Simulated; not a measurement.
Reactions of `C[NH][GeH]([F])[F]`.

Program: an electronic-structure code. Geometries: PBE0-D4/def2-TZVP. ΔE: electronic, gas phase. CCSD(T)/CBS adds triple-zeta CCSD(T) − MP2 to the extrapolated MP2 energy (def2 sets, frozen cores). This one scheme is used for every species, atoms too. DFT in def2-TZVPP. Open shells (•) are unrestricted, without spin–orbit coupling. Elements past krypton have def2 core potentials. For Ge, In outer-core shells are correlated without core-valence functions, so the limit isn't a true one: a few kJ/mol of doubt a bond, and 10 to 20 or more in all where bonds break to atoms. Scalar relativity is left out up to krypton. Each species was taken in one conformer, which may not be the lowest.

| reaction | PBE-D4 (kcal/mol) |
| --- | --- |
| `C[NH][GeH]([F])[F]` + GeH₄ → `[F][GeH]([F])[GeH3]` + CH₃NH₂ | -3.0 |
| `C[NH][GeH]([F])[F]` + `CSB(Cl)Cl` → `C[S][GeH]([F])[F]` + `CNB(Cl)Cl` | -19.2 |
| `C[NH][GeH]([F])[F]` → `[F][GeH][F]`• + `C[NH]`• | 83.8 |
| `C[NH][GeH]([F])[F]` + H• → `C[NH][Ge]([F])[F]`• + H₂ | -25.9 |
| `C[NH][GeH]([F])[F]` + `CCOCC` → `CC[O][GeH]([F])[F]` + `CCNC` | -6.0 |
| `C[NH][GeH]([F])[F]` + HCl → `[F][GeH]([F])[Cl]` + CH₃NH₂ | -11.8 |
| `C[NH][GeH]([F])[F]` + `[Cl][In]([Cl])[GeH3]` → `[F][GeH]([F])[GeH3]` + `C[NH][In]([Cl])[Cl]` | 13.6 |
| `C[NH][GeH]([F])[F]` + `CCO` → `CC[O][GeH]([F])[F]` + CH₃NH₂ | -3.3 |
| `C[NH][GeH]([F])[F]` → `N[C](F)(F)[GeH3]` | 60.0 |
| `C[NH][GeH]([F])[F]` + `O[SiH3]` → `[F][GeH]([F])[O][SiH3]` + CH₃NH₂ | -6.6 |

(1) Give the CCSD(T)/CBS values in the same order. (An estimate is asked.)

Largest T1 diagnostic: 0.015, for `C[NH][Ge]([F])[F]`•.

Results:

(1) Computed: 0.9, -18.1, 94.6, -18.6, -6.3, -9.6, 14.6, -3.5, 68.4, -7.5 kcal/mol.

Wall-clock times of runs on species here (2 to 15 atoms): PBE-D4/def2-TZVPP single point (22 runs), 0.1 to 17 s each on 2 to 4 threads, plus one NVIDIA H100 GPU for one of the runs; PBE0-D4/def2-TZVP vibrational analysis (20 runs), 0.15 s to 9.2 min each on 2 to 4 threads, plus one NVIDIA H100 GPU for 2 of the runs. They ran on various AMD EPYC, Arm Neoverse and Intel Xeon processors (where recorded). Some hosts and some GPUs were shared, and the program was a development build.
